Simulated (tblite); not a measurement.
Species: C6H7ClGe.
SMILES with atom numbers: `[CH:1]#[C:2][C@@H:3]1[CH:4]=[CH:5][CH2:6][Ge@@H:7]1[Cl:8]` (hydrogens: H9 on C1; H10 on C3; H11 on C4; H12 on C5; H13, H14 on C6; H15 on Ge7)

Computed with GFN2-xTB (tblite), gas phase: L-BFGS steps from a force-field or distance-geometry start until the largest atomic force falls under 0.01 eV/Å.

Step 31: E = -621.1771 eV
```
atom  x, y, z in Å  |  force x, y, z in eV/Å
C1      2.7865   -1.2622    0.8718   -0.005  -0.021  -0.005
C2      1.6493   -0.9248    0.7061    0.007   0.010   0.015
C3      0.2878   -0.5032    0.5176   -0.018   0.037   0.019
C4     -0.3838   -1.1421   -0.6653   -0.020  -0.030   0.008
C5     -1.2855   -0.4678   -1.3655    0.042   0.031  -0.035
C6     -1.6016    0.9547   -1.0204    0.003   0.015   0.023
Ge7    -0.0324    1.4668    0.1285   -0.032  -0.021  -0.025
Cl8     1.5417    2.2995   -1.0005    0.015   0.038  -0.012
H9      3.7749   -1.5767    1.0243    0.024   0.007  -0.022
H10    -0.2774   -0.7489    1.4241    0.000  -0.003   0.039
H11    -0.1065   -2.1571   -0.9042   -0.027  -0.048  -0.011
H12    -1.7979   -0.9148   -2.2058    0.022   0.008  -0.002
H13    -2.5219    1.0099   -0.4370   -0.018   0.027  -0.004
H14    -1.7421    1.5643   -1.9133    0.007  -0.037   0.003
H15    -0.2956    2.4104    1.3120   -0.002  -0.013   0.008
```

Step 32: E = -621.1777 eV
```
atom  x, y, z in Å  |  force x, y, z in eV/Å
C1      2.7876   -1.2658    0.8712    0.001  -0.018  -0.005
C2      1.6518   -0.9239    0.7050    0.009   0.007   0.004
C3      0.2899   -0.5021    0.5156    0.004   0.035   0.030
C4     -0.3836   -1.1422   -0.6655   -0.022  -0.032   0.029
C5     -1.2867   -0.4676   -1.3633    0.046   0.004  -0.035
C6     -1.6006    0.9558   -1.0213    0.001   0.000   0.006
Ge7    -0.0329    1.4678    0.1263   -0.030  -0.017   0.018
Cl8     1.5402    2.3088   -0.9954    0.025   0.042  -0.023
H9      3.7764   -1.5808    1.0239    0.004   0.012  -0.024
H10    -0.2724   -0.7472    1.4243   -0.010  -0.003   0.033
H11    -0.1104   -2.1591   -0.9022   -0.023  -0.036  -0.010
H12    -1.8015   -0.9169   -2.2006    0.012   0.010  -0.015
H13    -2.5226    1.0143   -0.4417   -0.023   0.027   0.006
H14    -1.7379    1.5601   -1.9174    0.002  -0.011  -0.011
H15    -0.3017    2.4069    1.3134    0.002  -0.020  -0.002
```

Q: Estimate the geometry and energy of step 33. (The exact step hangs on the optimiser's Hessian estimate; all steps are aligned on step 32, rigid shifts and turns removed.)

A: E = -621.1782 eV, largest force 0.055 eV/Å
```
atom  x, y, z in Å  |  force x, y, z in eV/Å
C1      2.7886   -1.2693    0.8706    0.004  -0.012  -0.006
C2      1.6539   -0.9231    0.7043    0.006   0.007  -0.005
C3      0.2916   -0.5007    0.5147    0.016   0.012   0.032
C4     -0.3838   -1.1428   -0.6651   -0.018  -0.027   0.045
C5     -1.2867   -0.4671   -1.3621    0.038  -0.021  -0.022
C6     -1.5997    0.9568   -1.0218   -0.002  -0.016  -0.013
Ge7    -0.0337    1.4682    0.1247   -0.013  -0.003   0.043
Cl8     1.5392    2.3171   -0.9918    0.021   0.038  -0.022
H9      3.7779   -1.5839    1.0230   -0.011   0.014  -0.025
H10    -0.2686   -0.7456    1.4251   -0.013   0.001   0.022
H11    -0.1144   -2.1616   -0.9007   -0.019  -0.016  -0.004
H12    -1.8038   -0.9182   -2.1966    0.006   0.011  -0.026
H13    -2.5235    1.0185   -0.4454   -0.020   0.022   0.007
H14    -1.7343    1.5562   -1.9210   -0.001   0.013  -0.020
H15    -0.3071    2.4033    1.3147    0.005  -0.023  -0.009
```

The energy changes by -0.0005 eV. The first-order estimate −F·Δx gives -0.0006 eV and the mean of the old and new forces, exact on a quadratic surface, -0.0005 eV. The step makes an angle of 75° with the force vector and moves no atom by more than 0.009 Å.

What follows is the cost of the whole relaxation. The run took 1.3 s of wall time on one thread of an Arm Neoverse N1 (shared host).
